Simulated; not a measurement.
Values are calculated unless marked as measured or tabulated.
The americium ion Am+, configuration [Rn] 5f7.5 7s0.5 (fractional occupations, a model configuration).

Code: a radial shooting solver on a logarithmic mesh with Libxc functionals. Model: scalar-relativistic Kohn-Sham, PBE, spin-polarised, spherical densities, point nucleus; open shells are filled with parallel spins first (spin-orbit coupling, left out, can overturn this in heavy ions).

Energy parts (eV):
| part | energy |
|---|---|
| total | -826964.28 |
| kinetic | 988362.85 |
| electron-nucleus | -2107770.70 |
| Hartree | 306069.67 |
| exchange-correlation | -13626.10 |

Orbitals (lengths in bohr, moments of r in powers of bohr; r(max) is where P^2 peaks):
| orbital | occ. | eigenvalue (eV) | <r^2> | r(max) |
|---|---|---|---|---|
| 1s up | 1 | -125664.5 | 0.0002380 | 0.007640 |
| 1s down | 1 | -125664.5 | 0.0002380 | 0.007640 |
| 2s up | 1 | -23789.01 | 0.003543 | 0.04588 |
| 2s down | 1 | -23788.99 | 0.003543 | 0.04588 |
| 2p up | 3 | -19511.02 | 0.003231 | 0.03962 |
| 2p down | 3 | -19511.01 | 0.003231 | 0.03962 |
| 3s up | 1 | -6069.658 | 0.02271 | 0.1302 |
| 3s down | 1 | -6069.016 | 0.02271 | 0.1302 |
| 3p up | 3 | -4892.345 | 0.02471 | 0.1339 |
| 3p down | 3 | -4891.669 | 0.02471 | 0.1339 |
| 3d up | 5 | -3926.794 | 0.02063 | 0.1096 |
| 3d down | 5 | -3926.268 | 0.02063 | 0.1096 |
| 4s up | 1 | -1576.980 | 0.1041 | 0.2894 |
| 4s down | 1 | -1576.564 | 0.1041 | 0.2894 |
| 4p up | 3 | -1193.222 | 0.1227 | 0.3111 |
| 4p down | 3 | -1192.881 | 0.1227 | 0.3111 |
| 4d up | 5 | -826.2903 | 0.1334 | 0.3138 |
| 4d down | 5 | -825.9124 | 0.1333 | 0.3138 |
| 4f up | 7 | -443.7896 | 0.1301 | 0.2708 |
| 4f down | 7 | -443.1773 | 0.1300 | 0.2709 |
| 5s up | 1 | -357.0236 | 0.4387 | 0.5967 |
| 5s down | 1 | -354.9736 | 0.4365 | 0.5958 |
| 5p up | 3 | -236.9784 | 0.5622 | 0.6653 |
| 5p down | 3 | -234.2567 | 0.5588 | 0.6639 |
| 5d up | 5 | -115.7784 | 0.7761 | 0.7483 |
| 5d down | 5 | -112.4116 | 0.7711 | 0.7456 |
| 6s up | 1 | -56.2156 | 2.155 | 1.266 |
| 6s down | 1 | -52.7479 | 2.195 | 1.270 |
| 6p up | 3 | -28.3592 | 3.453 | 1.532 |
| 6p down | 3 | -25.6831 | 3.592 | 1.548 |
| 7s up | 0.5 | -8.7254 | 15.99 | 3.275 |
| 5f up | 7 | -7.7768 | 2.402 | 0.9628 |
| 7s down | 0 | -7.6508 | 16.73 | 3.370 |
| 5f down | 0.5 | -4.4307 | 3.000 | 0.9614 |

The highest occupied level is 5f down at -4.431 eV. The configuration is held as typed, so some empty levels lie below it. Spin moment in Bohr magnetons: 7. Summed over all electrons, <r^2> = 68.30 bohr^2, which gives a Langevin (diamagnetic) susceptibility term of -54.1 x 10^-6 cm^3/mol.

Timing: the run behind this took 0.52 s (wall time) on one thread (processor not recorded).
